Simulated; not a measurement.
Series B-XY, Y = methyl, computed as singlets and as triplets. All species are isolated molecules in the gas phase. One relaxed conformer stands for each flexible species; it need not be the lowest. Strings in code marks are SMILES.

Quantity: adiabatic spin-state energy, in eV. The DFT solution of `C[B-]C#N` and `C[B-][SiH3]` is unstable or spin-contaminated; the geometry comes from it.

Level 1: B3LYP/aug-cc-pVTZ // B3LYP-D3(BJ)/def2-TZVPD
Level 2: PBE/aug-cc-pVTZ // B3LYP-D3(BJ)/def2-TZVPD
Level 3: PBE0/aug-cc-pVTZ // B3LYP-D3(BJ)/def2-TZVPD
Level 4: r2SCAN0/aug-cc-pVTZ // B3LYP-D3(BJ)/def2-TZVPD

```json
[
 {"species": "`C[B-]N`: multiplicity 3 minus multiplicity 1", "level 1": "0.412", "level 2": "0.398", "level 3": "0.215", "level 4": "0.140"},
 {"species": "`C[B-]C#N`: multiplicity 3 minus multiplicity 1", "level 1": "-0.096", "level 2": "-0.236", "level 3": "-0.297", "level 4": "-0.47"},
 {"species": "`B[B-]C`: multiplicity 3 minus multiplicity 1", "level 1": "0.76", "level 2": "0.69", "level 3": "0.63", "level 4": "0.51"},
 {"species": "`C[B-][SiH3]`: multiplicity 3 minus multiplicity 1", "level 1": "-0.121", "level 2": "-0.233", "level 3": "-0.337", "level 4": "-0.52"},
 {"species": "`C=C[B-]C`: multiplicity 3 minus multiplicity 1", "level 1": "0.050", "level 2": "-0.033", "level 3": "-0.129", "level 4": "-0.299"},
 {"species": "`C[B-]F`: multiplicity 3 minus multiplicity 1", "level 1": "0.91", "level 2": "0.74", "level 3": "0.74", "level 4": "0.66"},
 {"species": "`C#C[B-]C`: multiplicity 3 minus multiplicity 1", "level 1": "0.033", "level 2": "-0.039", "level 3": "-0.153", "level 4": "-0.323"},
 {"species": "`C[B-]Cl`: multiplicity 3 minus multiplicity 1", "level 1": "0.78", "level 2": "0.60", "level 3": "0.56", "level 4": "0.385"}
]
```
